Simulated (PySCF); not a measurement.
# Substituent effects on chemical shifts

Parent skeleton `[F:1][CH2:2][CH:3]=[CH:4][SiH2:5][CH2:6][SiH3:7]`; one hydrogen on atom 6 is replaced by X. Hydrogens on one atom are averaged.

Computational details: structure optimised with GFN2-xTB, GIAO PBE0/pcSseg-1 shieldings, in PySCF 2.14.0 with density-fitted response routines (non-relativistic Hamiltonian, isolated molecule, one conformer, equivalent nuclei averaged).

Chemical shifts δ = σref − σ; $^{19}$F (170.95 ppm) vs CFCl3; $^{13}$C (186.93 ppm), $^{29}$Si (349.16 ppm), $^{1}$H (31.72 ppm) vs TMS, all at this level.

Parent (X = H): F1 -260.3, C2 87.8, C3 153.1, C4 125.1, Si5 -50.0, C6 -15.8, Si7 -75.0, H(C2) 5.35, H(C3) 6.10 ppm. Effects are Δδ = δ(X) − δ(H), positive for deshielding.

Known members:
```csv
X,F1,C2,C3,C4,Si5,C6,Si7,H(C2),H(C3)
CN,+3.7,+2.5,+0.8,+1.5,+5.0,+10.3,+8.2,+0.24,+0.63
COCH3,+7.2,+1.8,-0.8,+4.2,+4.3,+45.7,+5.4,+0.19,+0.52
CH2SiH3,+9.6,-0.1,+6.9,-1.0,-9.9,+16.9,+13.6,-0.04,+1.09
NHCH3,+10.1,-1.1,+7.1,+3.1,-4.3,+51.8,-11.2,+0.07,+1.18
propynyl,+16.7,+2.2,+2.7,+7.6,+12.1,+14.0,+8.4,-0.13,+0.65
```

Four more derivatives gave (Δδ, ppm):
```json
{"compound": "1", "F1": "+4.8", "C2": "+2.1", "C3": "+0.7", "C4": "+1.9", "Si5": "+0.2", "C6": "+34.3", "Si7": "-6.2", "H(C2)": "+0.21", "H(C3)": "+0.60"}
{"compound": "2", "F1": "-4.2", "C2": "+2.2", "C3": "-0.7", "C4": "+1.3", "Si5": "-0.3", "C6": "+30.8", "Si7": "+2.8", "H(C2)": "+0.15", "H(C3)": "+0.41"}
{"compound": "3", "F1": "+14.7", "C2": "+1.9", "C3": "+4.5", "C4": "+4.5", "Si5": "+7.3", "C6": "+71.4", "Si7": "+0.1", "H(C2)": "+0.03", "H(C3)": "+0.74"}
{"compound": "4", "F1": "-4.0", "C2": "+2.3", "C3": "-3.2", "C4": "+2.6", "Si5": "-3.3", "C6": "+47.2", "Si7": "+3.2", "H(C2)": "+0.17", "H(C3)": "+0.37"}
```

Question: Their substituents are CH2Cl, CHF2, CHO, OSiH3. Which is which?

Answer: 1: X = CHF2 (FC/C=C\[SiH2][C@H]([SiH3])C(F)F); 2: X = CH2Cl (FC/C=C\[SiH2][C@H]([SiH3])CCl); 3: X = OSiH3 (FC/C=C/[SiH2][C@H]([SiH3])O[SiH3]); 4: X = CHO (O=C[C@@H]([SiH3])[SiH2]/C=C\CF).

Unscaled 19F shifts against computed CFCl3 carry errors that often reach 10 to 50 ppm.

Cost: 10 timed runs behind this (PBE0/pcSseg-1 NMR shielding; inputs of 18 to 24 atoms) took 68 s to 2.5 min of wall time each (median 1.8 min), on one thread of Arm Neoverse N1. The hosts were shared, so the times are rough.
